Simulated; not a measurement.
A set of 12 reactions (ligand exchange), with CCSD(T)/CBS values in kJ/mol:

```tsv
reaction	ΔE
`[BH2][AlH][O][SiH2]C` + `N[SiH3]` → `C[SiH2]N[SiH3]` + `[BH2][AlH][OH]`	53.2
`[CH3][Al]([CH3])[SnH3]` + CH₃OH → `C[O][SnH3]` + `[CH3][AlH][CH3]`	36.6
`OC(F)[SiH](F)F` + `N[SiH](Cl)Cl` → `F[SiH](F)N[SiH](Cl)Cl` + `OCF`	-111.0
`[GeH3][GeH2][GeH2][GeH2][GeH3]` + `N=CBO` → `OB/C=[N]/[GeH3]` + `[GeH3][GeH2][GeH2][GeH3]`	57.1
`C[BH][Ga]([CH3])[F]` + HCl → `CBCl` + `[CH3][GaH][F]`	-113.2
`C[SiH](O)[SiH3]` + CH₃OH → `CO[SiH](C)O` + SiH₄	-125.4
`CN([SiH3])[SiH2]F` + `NBO` → `NBO[SiH2]F` + `CN[SiH3]`	-33.2
`C[SiH](O)[SiH3]` + `[NH2][AlH2]` → `C[SiH]([SiH3])[NH][AlH2]` + H₂O	28.0
`BC=C=O` + `CNCF` → `BN(C)CF` + `C=C=O`	-58.5
`[NH2][GaH][OH]` + `O[SiH3]` → `[NH2][GaH][O][SiH3]` + H₂O	-23.4
`C=C(Cl)[SiH2][AlH2]` + `BCO` → `BCO[SiH2][AlH2]` + `C=CCl`	-51.7
`O[SiH2]O[SiH](F)F` + `N[SiH2]F` → `F[SiH2]N[SiH](F)F` + `O[SiH2]O`	58.6
```

Gas-phase electronic energies from the program, PBE0-D4/def2-TZVP geometries. CBS: MP2 limit from def2 TZ/QZ plus the TZ coupled-cluster correction, frozen cores. This one scheme is used for every species. Functionals use def2-TZVPP. B3LYP here is the variant with VWN-RPA as its local correlation; programs differ in this. def2 core potentials past Kr. For Ga, Ge, Sn outer-core shells are correlated without core-valence functions, which leaves a few kJ/mol of doubt a bond. Scalar relativity is left out up to krypton. One conformer a species, not always the lowest. Close contacts that the SMILES don't draw, and that count in the energies: Al···Cl 2.59 Å in `C=C(Cl)[SiH2][AlH2]`; O···B 1.68 Å in `BCO`.

Task: Give the mean, mean absolute and largest difference (level minus CCSD(T)/CBS, kJ/mol) for: PBE-D4, r2SCAN-D4, PBE0-D4, ωB97M-V, PBE, r2SCAN, B3LYP, MP2/def2-TZVPP, SCS-MP2/def2-TZVPP, CCSD/def2-TZVPP, CCSD(T)/def2-TZVPP, MP2/def2-QZVPP, SCS-MP2/def2-QZVPP, HF/CBS(def2). (An estimate is asked.)

Result: Computed: 
```csv
level,mean,mean absolute,largest
PBE-D4,6.3,8.3,21.8
r2SCAN-D4,1.9,3.7,7.8
PBE0-D4,4.1,5.6,15.6
ωB97M-V,0.1,3.1,-7.6
PBE,6.5,8.6,21.9
r2SCAN,2.0,4.4,-8.5
B3LYP,-0.2,8.1,-19.1
MP2/def2-TZVPP,-1.4,3.3,-9.3
SCS-MP2/def2-TZVPP,-3.2,4.5,-10.6
CCSD/def2-TZVPP,-1.6,2.9,-9.9
CCSD(T)/def2-TZVPP,-0.6,1.2,-2.5
MP2/def2-QZVPP,-1.4,3.0,-8.1
SCS-MP2/def2-QZVPP,-3.2,4.7,-9.6
HF/CBS(def2),-10.0,19.6,-66.9
```

The largest T1 diagnostic in the set is 0.017, for `BC=C=O` (customary mark 0.02).

CCSD(T)/CBS is a level of theory with its own doubt, and the functionals carry their triple-zeta basis error, so these figures describe this set and don't rank the functionals.

Wall-clock times of runs on species here (2 to 17 atoms): PBE-D4/def2-TZVPP single point (45 runs), 0.25 to 24 s each on 2 to 6 threads, plus one NVIDIA H100 GPU for 5 of the runs; B97M-V/def2-TZVPP single point (31 runs), 0.55 to 21 s each on 2 to 6 threads, plus one NVIDIA H100 GPU for 2 of the runs; PBE0-D4/def2-TZVP relaxation (45 runs), 0.65 s to 1.8 min each on 2 to 6 threads, plus one NVIDIA H100 GPU for 5 of the runs; PBE0-D4/def2-TZVP vibrational analysis (30 runs), 0.8 s to 2.9 min each on 2 to 4 threads, plus one NVIDIA H100 GPU for one of the runs. They ran on various AMD EPYC, Arm Neoverse and Intel Xeon processors (where recorded). Some hosts and some GPUs were shared with other jobs. The program was a development build.
